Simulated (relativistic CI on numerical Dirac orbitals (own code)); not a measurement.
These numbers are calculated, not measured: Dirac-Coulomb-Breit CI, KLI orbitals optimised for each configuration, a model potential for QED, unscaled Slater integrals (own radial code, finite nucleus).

The strongest absorption lines from the ground level of an ion, among the configurations computed and to levels below about 22500 eV (vacuum wavelength in Å, gf): 0.6647 (0.64), 0.7098 (1.3), 0.7101 (1.4), 0.7102 (0.64), 0.7378 (0.58), 0.8729 (1.6), 0.8760 (2.1), 0.8761 (2.7).

Task: Which ion is it?
A. Bk⁸⁸⁺
B. Th⁸³⁺
C. Th⁷⁹⁺
D. Th⁸¹⁺

Result: D. Th⁸¹⁺ has 9 electrons and the ground level 2s2.2p5 2P°_3/2; the strongest line goes to 2s2.2p4.3d 2D_5/2. The pattern of lines fixes the number of electrons, and along that sequence the line energies rise steadily with the charge (about as its square where n changes within one kind of shell, about linearly where n is kept but much faster in heavy ions where fine structure, which grows about as Z⁴, sets the gap, and irregularly where shells cross), which fixes Z. Configurations outside the model, such as inner-shell arrays, can give stronger lines. At this charge energies of transitions that change n are usually good to better than 1 %, and those within a shell (Δn = 0) to a few per cent.

LS names give the leading component of a level, which can be under half, so a name can repeat, a term be missing and a line seem to break the LS rules.

Cost: the calculation behind this took 0.91 s (wall time) on one thread (processor not recorded).
